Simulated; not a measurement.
Calculated with an electronic-structure code (gas phase, PBE0-D4/def2-TZVP geometries, no zero-point term in ΔE). CBS: MP2 limit from def2 TZ/QZ plus the TZ coupled-cluster correction, frozen cores. This one scheme is used for every species. Functionals use def2-TZVPP. Each species was taken in one conformer, which may not be the lowest. Close contacts that the SMILES don't draw, and that count in the energies: S···Al 2.56 Å in `[F][AlH][CH2][SiH2]S`.

`[F][AlH][CH2][SiH2]S` + H₂S → `SC[SiH2]S` + `[F][AlH2]`  (substitution at a C–Al bond)

| species | PBE0 energy (Eh) |
| --- | --- |
| `[F][AlH][CH2][SiH2]S` | -1071.36956 |
| H₂S | -399.26243 |
| `SC[SiH2]S` | -1127.22233 |
| `[F][AlH2]` | -343.36719 |

Question: Work out ΔE.

Answer: ΔE = (-1127.22233) + (-343.36719) − (-1071.36956) − (-399.26243) = 0.04247 Eh = +26.7 kcal/mol. CCSD(T)/CBS gives +25.5 kcal/mol.

Largest T1 diagnostic among the species: 0.012.

In def2-TZVPP, CCSD(T) changes the Hartree–Fock value by +4.5 kcal/mol (the triples alone add +0.4 kcal/mol) and MP2 changes it by +4.5 kcal/mol.

Wall-clock times of runs on species here (3 to 11 atoms): PBE0-D4/def2-TZVPP single point (4 runs), 0.25 to 4.7 s each; CCSD(T)/def2-TZVPP single point (4 runs), 0.3 s to 6.8 min each. They ran on 2 to 4 threads of Arm Neoverse V2 or Intel Xeon Platinum 8488C (where recorded). Some hosts were shared with other jobs. The program was a development build.
